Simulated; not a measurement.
Results of a calculation; reference values are marked as such.
Sg0.5+, configuration [Rn] 5f14 7s2 6d(up 3.5, down 0) (fractional occupations, a model configuration). Code: a radial shooting solver on a logarithmic mesh with Libxc functionals. Model: scalar-relativistic Kohn-Sham, BLYP, spin-polarised, spherical densities, finite nucleus; Fermi nuclear charge, rms radius 5.97 fm (estimated from 0.836 A^(1/3) + 0.57 fm).

Local quantities along the radius. ELF = 1/(1 + alpha^2) is the electron localisation function; alpha = (tau - tau_W)/tau_unif compares the Pauli kinetic energy density with that of the uniform gas (summed over spins). tau is taken from the large components.

```
   r/bohr * ELF (the largest magnitude, 1, reaches the edge; | marks zero)
 0.001036 |                                                      *
 0.001427 |                                                      *
 0.001949 |                                                      *
 0.002685 |                                                      *
 0.003668 |                                                      *
 0.005011 |                                                     *
   0.0069 |                                                 *
 0.009427 |                                     *
  0.01288 |                    *
  0.01774 |                    *
  0.02423 |                                 *
   0.0331 |                                        *
  0.04558 |                              *
  0.06227 |                  *
  0.08576 |                                 *
   0.1172 |                                   *
   0.1601 |                 *
   0.2204 |                                  *
   0.3011 |                                  *
   0.4114 |               *
   0.5665 |                                  *
    0.774 |                             *
    1.057 |                         *
    1.456 |                          *
    1.989 |                   *
     2.74 |                      *
    3.743 |                      *
    5.113 |      *
    7.041 *
    9.619 *
```

On this mesh the ELF has minima near r = 0.015, 0.062, 0.16, 0.41, 2.3 bohr, which separate the shells, and maxima near 0.033 (0.75), 0.100 (0.70), 0.26 (0.71), 0.57 (0.63), 1.2 (0.50), 3.2 (0.45).

Run time: the run behind this took 0.47 s (wall time) on one thread of Arm Neoverse N1. The host was shared with other jobs, which can slow a run.
